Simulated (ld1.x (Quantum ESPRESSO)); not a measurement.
An all-electron radial function and its pseudo partner (uranium)

Columns: radius, all-electron u(r) and pseudo u(r) of the 6p shell (level -23.37 eV) of uranium in the configuration [Xe] 4f14 5d10 5f3 6s2 6p6 6d1 7s2 7p0; LDA (PZ), scalar-relativistic, PAW scheme, ld1.x (Quantum ESPRESSO) 7.5.

| r (bohr) | all-electron | pseudo |
| --- | --- | --- |
| 0.215 | 0.2199 | 0.0309 |
| 0.430 | -0.1475 | 0.1183 |
| 0.645 | -0.4540 | 0.2472 |
| 0.860 | -0.0625 | 0.3958 |
| 1.075 | 0.4217 | 0.5399 |
| 1.290 | 0.7362 | 0.6572 |
| 1.505 | 0.8663 | 0.7315 |
| 1.720 | 0.8683 | 0.7554 |
| 1.935 | 0.7982 | 0.7305 |
| 2.150 | 0.6964 | 0.6668 |
| 2.365 | 0.5871 | 0.5788 |
| 2.580 | 0.4835 | 0.4828 |
| 2.795 | 0.3916 | 0.3917 |
| 3.010 | 0.3133 | 0.3133 |
| 3.225 | 0.2484 | 0.2484 |
| 3.440 | 0.1956 | 0.1956 |
| 3.655 | 0.1532 | 0.1532 |
| 3.870 | 0.1194 | 0.1194 |
| 4.085 | 0.0927 | 0.0927 |
| 4.300 | 0.0718 | 0.0718 |
| 4.515 | 0.0555 | 0.0555 |
| 4.730 | 0.0427 | 0.0427 |
| 4.945 | 0.0329 | 0.0329 |
| 5.160 | 0.0252 | 0.0252 |
| 5.375 | 0.0193 | 0.0193 |
| 5.590 | 0.0148 | 0.0148 |

Task: How many radial nodes do the two functions have?

Result: The all-electron 6p function has n − l − 1 = 4 (the table is too coarse to show those close to the nucleus); the pseudo-wave has 0, since the states of the same l below it are removed with the core.

Task: At about which radius was the pseudo-wave matched?

Result: 3.05 bohr. The columns agree to 0.0005 from 2.79 bohr on; several derivatives are matched, so the curves merge somewhat inside the radius.

Task: Is the pseudo-wave norm-conserving?

Result: No, it belongs to a PAW set: the norm inside the radius is not constrained, and the difference is carried by the augmentation charge.

The calculation behind this took 3.7 s (wall time) on one thread (processor not recorded).
